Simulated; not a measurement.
Ionisation ladder of neodymium, from Nd I to Nd IX. Each ion is in the ground configuration listed by NIST, and IE = E(next ion) - E(this ion). Calculated with a radial shooting solver on a logarithmic mesh with Libxc functionals: non-relativistic Kohn-Sham, PBE, spin-polarised, spherical densities, point nucleus; open shells are filled with parallel spins first (spin-orbit coupling, left out, can overturn this in heavy ions); relativity is left out, which matters for an element this heavy.

species          configuration  E (hartree)  IE, Delta-SCF (eV)  -e(HOMO) (eV)     HOMO  IE, NIST (eV)       kind  error (eV)
Nd I              [Xe] 4f4 6s2   -9286.4917               5.228          3.238  6s down          5.525       exp.      -0.297
Nd II             [Xe] 4f4 6s1   -9286.2996              10.469          8.114    6s up          10.78  semi-emp.      -0.314
Nd III                [Xe] 4f4   -9285.9149              26.598         18.271    4f up          22.09  semi-emp.      +4.508
Nd IV                 [Xe] 4f3   -9284.9375              44.926         35.367    4f up          40.60  semi-emp.      +4.326
Nd V                  [Xe] 4f2   -9283.2865              67.954         54.843    4f up              -                      -
Nd VI    [Kr] 4d10 4f2 5s2 5p5   -9280.7892              81.037         70.440    4f up             84     theory      -2.963
Nd VII   [Kr] 4d10 4f2 5s2 5p4   -9277.8111              94.316         86.720    4f up             99     theory      -4.684
Nd VIII  [Kr] 4d10 4f2 5s2 5p3   -9274.3451              112.82         103.65    4f up            114     theory        -1.2
Nd IX    [Kr] 4d10 4f2 5s2 5p2   -9270.1992              127.40         120.08    5p up            136     theory        -8.6

Reference values: NIST Atomic Spectra Database (exp. = measured, semi-emp. = semi-empirical, theory = theoretical value adopted there). Errors are taken from the NIST values before rounding. The ionisation energy per charge of the ion left behind rises most, in proportion, at Nd III ([Xe] 4f4), from 5.234 to 8.866 eV. Against the entries that are not theoretical the mean signed error is +5.7 % and the largest +20.4 %. Relativity is left out here, which matters for elements this heavy. Open shells are spherical and high-spin; term and fine-structure splittings are not resolved. No tabulated value is given for the 4+ ions of Nd, Pm and Eu to Yb, where it belongs to another shell than the one emptied here.

Timing: 10 timed runs behind this needed 0.18 to 2.8 s of wall time each (median 0.2 s), on one thread (processor not recorded).
